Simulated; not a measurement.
Values are calculated unless marked as measured or tabulated.
Q: The mean radii <r> (bohr) of the occupied orbitals of an atom or ion are listed with their occupations. Code: a radial shooting solver on a logarithmic mesh with Libxc functionals. Model: scalar-relativistic Kohn-Sham, Wu-Cohen GGA, spin-polarised, spherical densities, finite nucleus; Fermi nuclear charge, rms radius of each element as measured or else 0.836 A^(1/3) + 0.57 fm.

orbital  occ.      <r>
1s down     1  0.01302
1s up       1  0.01302
2s up       1  0.05460
2s down     1  0.05460
2p up       3  0.05131
2p down     3  0.05131
3s up       1   0.1409
3s down     1   0.1409
3p up       3   0.1459
3p down     3   0.1459
3d up       5   0.1329
3d down     5   0.1329
4s up       1   0.3041
4s down     1   0.3041
4p up       3   0.3289
4p down     3   0.3289
4d up       5   0.3406
4d down     5   0.3406
4f up       7   0.3339
4f down     7   0.3338
5s up       1   0.6270
5s down     1   0.6254
5p up       3   0.7076
5p down     3   0.7053
5d up       5   0.8258
5d down     5   0.8230
6s up       1    1.383
6s down     1    1.396
6p up       3    1.734
6p down     3    1.775
7s up       1    3.977
5f up       7    1.338
7s down     1    4.194

Name the element and its charge. Open shells, if any, are filled with parallel spins first.

A: Z = 95, americium, charge 0: Am in [Rn] 5f7 7s2. The 1s radius gives Z: for a bare nucleus <r> = (2 gamma + 1)/(2Z) with gamma = sqrt(1 - (Z/c)^2), 0.01285 bohr for Z = 95, and screening makes it slightly larger (0.01302 here). The occupations add up to 95, and the charge is Z minus that.

The calculation behind this took 0.47 s on one thread (processor not recorded).
